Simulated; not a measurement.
Pu6+, 88 electrons, occupied as [Hg] 5f2.5 6p5.5 (fractional occupations, a model configuration). Calculated with a radial shooting solver on a logarithmic mesh with Libxc functionals: scalar-relativistic Kohn-Sham, r2SCAN, spin-polarised, spherical densities, finite nucleus; open shells are filled with parallel spins first (spin-orbit coupling, left out, can overturn this in heavy ions); meta-GGA in the generalised Kohn-Sham scheme; Fermi nuclear charge, rms radius 5.8948 fm.

Unscreened Slater integrals over Kohn-Sham orbitals (eV). They are taken over the spin-up orbitals. Empty in this configuration: 6d.

\begin{tabular}{lr}
integral & value \\ \hline
F0(5f,5f) & 21.593 \\
F2(5f,5f) & 11.014 \\
F4(5f,5f) & 7.2751 \\
F6(5f,5f) & 5.3695 \\
F0(5f,6p) & 17.484 \\
F2(5f,6p) & 7.9618 \\
G2(5f,6p) & 4.9586 \\
G4(5f,6p) & 3.7833 \\
F0(5f,6s) & 19.448 \\
G3(5f,6s) & 6.0674 \\
F0(5f,5d) & 24.562 \\
F2(5f,5d) & 11.999 \\
F4(5f,5d) & 7.8205 \\
G1(5f,5d) & 14.422 \\
G3(5f,5d) & 8.9582 \\
G5(5f,5d) & 6.4114 \\
F0(5f,6d) & 14.669 \\
F2(5f,6d) & 5.5736 \\
F4(5f,6d) & 3.1214 \\
G1(5f,6d) & 2.7333 \\
G3(5f,6d) & 2.3142 \\
G5(5f,6d) & 1.8324 \\
F0(6p,6p) & 15.572 \\
F2(6p,6p) & 8.6087 \\
F0(6p,6s) & 16.669 \\
G1(6p,6s) & 10.644 \\
F0(6p,5d) & 18.717 \\
F2(6p,5d) & 6.6406 \\
G1(6p,5d) & 1.9791 \\
G3(6p,5d) & 1.9268 \\
F0(6p,6d) & 13.601 \\
F2(6p,6d) & 7.0293 \\
G1(6p,6d) & 7.9805 \\
G3(6p,6d) & 5.1226 \\
F0(6s,6s) & 18.192 \\
F0(6s,5d) & 21.250 \\
G2(6s,5d) & 3.7019 \\
F0(6s,6d) & 14.210 \\
G2(6s,6d) & 4.4753 \\
F0(5d,5d) & 29.352 \\
F2(5d,5d) & 15.588 \\
F4(5d,5d) & 10.643 \\
F0(5d,6d) & 15.403 \\
F2(5d,6d) & 4.3149 \\
F4(5d,6d) & 2.0465 \\
G0(5d,6d) & 0.86252 \\
G2(5d,6d) & 1.1490 \\
G4(5d,6d) & 0.99910 \\
F0(6d,6d) & 12.360 \\
F2(6d,6d) & 6.7639 \\
F4(6d,6d) & 4.6526 \\
\end{tabular}

Derived for the open shells (J is the average intra-shell exchange parameter used in DFT+U). 5f: F4/F2 = 0.661, F6/F2 = 0.488, J = (286 F2 + 195 F4 + 250 F6)/6435 = 0.9186 eV. 6p: J = F2/5 = 1.722 eV.

Time and hardware: the run behind this took 0.4 s on one thread of Arm Neoverse N1. The host was shared with other jobs, which can slow a run.
